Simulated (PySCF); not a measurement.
A GIAO shielding run with PySCF (density fitting, non-relativistic, gas phase) on SMILES s1c(SC)nnc1C(F)(F)F, C4H3F3N2S2:

```
$ OMP_NUM_THREADS=1 python probes_run.py task.json out

{"job": {"kind": "nmr", "xc": "PBE0", "basis": "pcSseg-1"}, "charge": 0, "multiplicity": 1}
C      3.207690     0.537678     0.241882
S      2.394370    -0.808656    -0.662369
C      0.759992    -0.414475    -0.324203
N      0.382195     0.599082     0.395572
N     -0.917626     0.700778     0.518052
C     -1.579176    -0.216900    -0.093092
C     -3.067355    -0.312203    -0.099263
F     -3.566168    -0.251988    -1.345485
F     -3.642781     0.662336     0.600416
F     -3.494623    -1.476260     0.418264
S     -0.576668    -1.377924    -0.940017
H      2.883228     1.486629    -0.170851
H      4.274567     0.398248     0.102727
H      2.941677     0.473182     1.291397
```

Hardware: 1 thread of an Arm Neoverse V1, shared host. The job also computes population analyses, field gradients, ring-centre shieldings.

Q: How large is the calculation?

A: 100 electrons, 216 basis functions and 1159 auxiliary functions.

Q: How long does it take, and how much memory does it need?

A: 52 s of wall time, with 15 SCF cycles and 5 response iterations; peak memory 0.93 GiB. Times on a shared host scatter by some tens of per cent.
